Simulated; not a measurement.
One composition, many first guesses: H6O2Si2, drawn as O[SiH2][SiH2]O. Multiplicity 1 throughout.

Start A:

```xyz
10

O      2.0707     0.7124    -0.0552
Si     1.0054    -0.6330    -0.0681
Si    -1.0681     0.0608    -0.5272
O     -1.5710     1.1908     0.6626
H      1.7680     1.2635     0.7099
H      1.0211    -1.2866     1.2491
H      1.4380    -1.5907    -1.0965
H     -1.9814    -1.0917    -0.5305
H     -1.0841     0.7034    -1.8495
H     -1.5985     0.6711     1.5052
```
Charge 0, spin multiplicity 1.

The numbers are results of PBE/def2-TZVP, restricted, not measurements.

|  | start | first stationary point | final structure | point group; torsions O1-Si2-Si3-O4, H5-O1-Si2-Si3, Si2-Si3-O4-H10 (°) | ΔE (kcal/mol) |
|---|---|---|---|---|---|
| A | force-field geometry of the drawing | minimum | same bonds | C1; -63, 47, -67 | 0.1 |
| B | torsions set: O1-Si2-Si3-O4 = -120 deg, H5-O1-Si2-Si3 = 0 deg, Si2-Si3-O4-H10 = 0 deg | minimum | same bonds | C2; -168, 54, 54 | 0.3 |
| C | torsions set: O1-Si2-Si3-O4 = -60 deg, H5-O1-Si2-Si3 = 0 deg, Si2-Si3-O4-H10 = -120 deg | minimum | same bonds | C1; -63, 47, -67 | 0.1 |
| D | torsions set: O1-Si2-Si3-O4 = 0 deg, H5-O1-Si2-Si3 = 0 deg, Si2-Si3-O4-H10 = 0 deg | minimum | same bonds | C2; 57, 51, 51 | 0.0 |
| E | torsions set: O1-Si2-Si3-O4 = -60 deg, H5-O1-Si2-Si3 = -60 deg, Si2-Si3-O4-H10 = -60 deg | minimum | same bonds | C2; -57, -51, -51 | 0.0 |
| F | torsions set: O1-Si2-Si3-O4 = 180 deg, H5-O1-Si2-Si3 = -60 deg, Si2-Si3-O4-H10 = -60 deg | minimum | same bonds | C2; 168, -54, -54 | 0.3 |

ΔE is the electronic energy of the final structure above the lowest one found. Bonds are judged by distance (1.2 times the sum of covalent radii, 1.32 for bridging hydrogen, 1.5 where pieces are held stiffly; atoms across a flat four-ring of two O, N, S or halogen bridges, and doubly bridged s-block atoms, are not joined). A few starts can't show that the lowest structure is among them.
